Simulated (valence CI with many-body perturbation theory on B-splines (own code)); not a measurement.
# Es XXXVI: calculated level list

Method: relativistic CI+MBPT: four valence electrons over a frozen Dirac-Fock core [Kr] 4d10 4f14, radial functions for each j: 11 s, 11 p, 10 d, 8 f, 5 g, 2 h, with the one-electron correlation potential Σ1 (screened to all orders), the two-electron term Σ2, the three-electron term Σ3, Breit, model QED; selected single and double excitations, second order for the rest, scaled by the run's own slope (own B-spline code, finite nucleus).

The last digits are not significant, and no measured levels were compared; by estimate large intervals hold to a few tenths of a per cent, small ones and those within an open d or f shell to about a per cent. The list stops below the first excitations out of the core.

Levels 1 to 7 of 7, with energies above the lowest level, (5s^2 5p1/2^2) J=0. "Leading %" is the weight of the configuration and term that name the level; weights of strongly mixed levels are sums over their largest components and can fall short. In the jj column 3d3/2^4 stands for four electrons in 3d with j = 3/2. Lifetimes count E1, E2, E3, M1 and M2 decay at the calculated energies, and are blank where another channel may lead or the interval is too uncertain; long ones can be off by a factor of two.

| No. | Configuration | Term | J | E (cm⁻¹) | Leading % | Second component | Lifetime | g | Leading jj |
| --- | --- | --- | --- | --- | --- | --- | --- | --- | --- |
| 1 | 5s2 5p2 | 3P | 0 | 0 | 69 | 31 % 5s2 5p2 1S |  |  | 5s^2 5p1/2^2 (100 %) |
| 2 | 5s2 5p2 | 3P | 1 | 906360 | 100 |  | 118 ns | 1.498 | 5s^2 5p1/2 5p3/2 (100 %) |
| 3 | 5s2 5p2 | 1D | 2 | 930150 | 65 | 35 % 5s2 5p2 3P | 691 ns | 1.172 | 5s^2 5p1/2 5p3/2 (100 %) |
| 4 | 5s 5p3 | 3P° | 2 | 1564300 | 47 | 27 % 5s 5p3 5S° | 36.4 ps | 1.536 | 5s 5p1/2^2 5p3/2 (98 %) |
| 5 | 5s 5p3 | 3D° | 1 | 1643300 | 33 | 28 % 5s 5p3 1P° | 1.43 ps | 1.108 | 5s 5p1/2^2 5p3/2 (96 %) |
| 6 | 5s2 5p2 | 3P | 2 | 1855600 | 64 | 35 % 5s2 5p2 1D | 36.3 ns | 1.322 | 5s^2 5p3/2^2 (99 %) |
| 7 | 5s2 5p2 | 1S | 0 | 1907600 | 68 | 31 % 5s2 5p2 3P | 33.4 ns |  | 5s^2 5p3/2^2 (99 %) |

The ionisation energy to 5s2 5p 2P°_1/2 of the next ion comes out as 1323.3 eV (NIST: 1310 ± 70 eV (theoretical)). All 7 levels together are meant to be complete up to 1921400 cm⁻¹.

Timing: a run of the calculation behind this took 1.9 min of wall time on one thread of Arm Neoverse V1. The host was shared, so the time is rough.
